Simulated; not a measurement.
Reactions of C2H9BN2, SMILES `NBCCN`.

Program: an electronic-structure code. Geometries: PBE0-D4/def2-TZVP. ΔE: electronic, gas phase. CBS: MP2 limit from def2 TZ/QZ plus the TZ coupled-cluster correction, frozen cores. DFT in def2-TZVPP. For Br outer-core shells are correlated without core-valence functions, which leaves a few kJ/mol of doubt a bond. Scalar relativity is left out up to krypton. One conformer a species, not always the lowest. Close contacts that the SMILES don't draw, and that count in the energies: Cl···B 2.18 Å in `B[SiH](N)Cl`.

```csv
reaction,CCSD(T)/CBS(def2) (kJ/mol)
`NBCCN` → `BN(C)CN`,76
`NBCCN` + `[SiH3]OCS` → `BCCN` + `NC(S)O[SiH3]`,181
`NBCCN` + `NC[SiH3]` → `NBC(N)[SiH3]` + `CCN`,?
`NBCCN` + HBr → `NBBr` + `CCN`,-87
`NBCCN` + `B[SiH](N)Cl` → `B[SiH](Cl)BN` + `NCCN`,?
`NBCCN` + `COC[SiH2]F` → `NBOC[SiH2]F` + `CCCN`,-166
`NBCCN` → `CN(C)BN`,-66
```

Question: Fill in the missing values. (An estimate is asked.)

Answer: the program gave: `NBCCN` + `NC[SiH3]` → `NBC(N)[SiH3]` + `CCN`: -9.1 kJ/mol; `NBCCN` + `B[SiH](N)Cl` → `B[SiH](Cl)BN` + `NCCN`: +128.1 kJ/mol.

Largest T1 diagnostic: 0.013, for `B[SiH](Cl)BN`.

Wall-clock times of runs on species here: PBE0-D4/def2-TZVP vibrational analysis (10 runs), 3.5 s to 5.3 min each. They ran on 2 to 4 threads of various AMD EPYC, Arm Neoverse and Intel Xeon processors (where recorded). Some shared hosts; development build.
